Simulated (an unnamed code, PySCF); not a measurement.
This unnamed-code input computes a BLYP/def2-TZVPD energy:

Unnamed-code input:
```yaml
crystal:
  periodic: [false, false, false]
  atoms:
    - {symbol: In, position_ang: [-0.09747901, -0.23825886, -0.32622160]}
    - {symbol: F, position_ang: [-1.69854725, -0.63290548, 0.74879106]}
    - {symbol: F, position_ang: [0.63952364, 1.73916664, 0.09023499]}
    - {symbol: F, position_ang: [1.58974269, 0.19092599, 0.93706931]}
basis:
  gaussian:
    orbitals: def2-TZVPD
hamiltonian:
  xc: {name: BLYP}
magnetization: {spin_polarized: true, initial_magnetization: 2}
output: {forces: true}
```

Task: Write the same calculation for PySCF and say what it gives.

Result: 
```python
from pyscf import gto, scf, dft

mol = gto.M(
    atom='''
    In   -0.09747901   -0.23825886   -0.32622160
    F    -1.69854725   -0.63290548    0.74879106
    F     0.63952364    1.73916664    0.09023499
    F     1.58974269    0.19092599    0.93706931
    ''',
    basis='def2-tzvpd',
    ecp='def2-tzvp',
    charge=0,
    spin=2,
    verbose=4,
)

mf = dft.UKS(mol, xc='blyp').density_fit(auxbasis='def2-universal-jkfit')
mf.grids.level = 3
mf.conv_tol = 1e-9
mf.max_cycle = 100
mf.max_memory = 1500
mf.kernel()
if not mf.converged:
    mf = mf.newton()
    mf.kernel(mf.make_rdm1())
for _ in range(2):
    mo, _, stable, _ = mf.stability(return_status=True)
    if stable:
        break
    mf.kernel(mf.make_rdm1(mo, mf.mo_occ))
mf.analyze()
```
It gives -489.71186 Eh, and the unnamed code -489.71177 Eh, a difference of 0.09 mEh, from the treatment of integrals and grids.
